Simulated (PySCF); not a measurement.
ClSn (SMILES [Cl][Sn]), doublet, at a GFN2-xTB geometry (such geometries of metal compounds can be far from the true shape) (core potentials on Sn), with bond 2-1 at 2.2 times its length.

The PySCF input:
```python
from pyscf import gto, scf

mol = gto.M(
    atom='''
Sn   -0.00000000   -0.00000000   -0.60000371
Cl    0.00000000    0.00000000    4.60238137
''',
    basis='def2-svp',
    ecp={'Sn': 'def2-svp'},
    spin=1,
    verbose=3,
)

mf = scf.UHF(mol)
mf.kernel()
mo_i, mo_e, stable_i, stable_e = mf.stability(internal=True, external=True, return_status=True, nroots=6, tol=1e-6)
print('internally stable:', stable_i, ' externally stable:', stable_e)
if not stable_i:
    umf = mf.copy()
    umf.scf_summary = {}
    umf.kernel(umf.make_rdm1(mo_i, mf.mo_occ))
mf.analyze()
```

Question: What is the computed <S^2> of the first SCF solution, before any instability is followed (HF/def2-SVP run with PySCF)?

Answer: 0.798

Question: What is the computed number of basis functions (HF/def2-SVP)?

Answer: 44

Question: Estimate the HOMO energy (the higher of the two spins) of the first SCF solution that HF/def2-SVP returns for this input.

Answer: -5.48 eV

The <S^2> and HOMO energy belong to the first SCF solution, at -672.56097 hartree, which is internally unstable and not the ground state. Following the instability leads to a lower solution at -672.56533 hartree with <S^2> = 1.072.
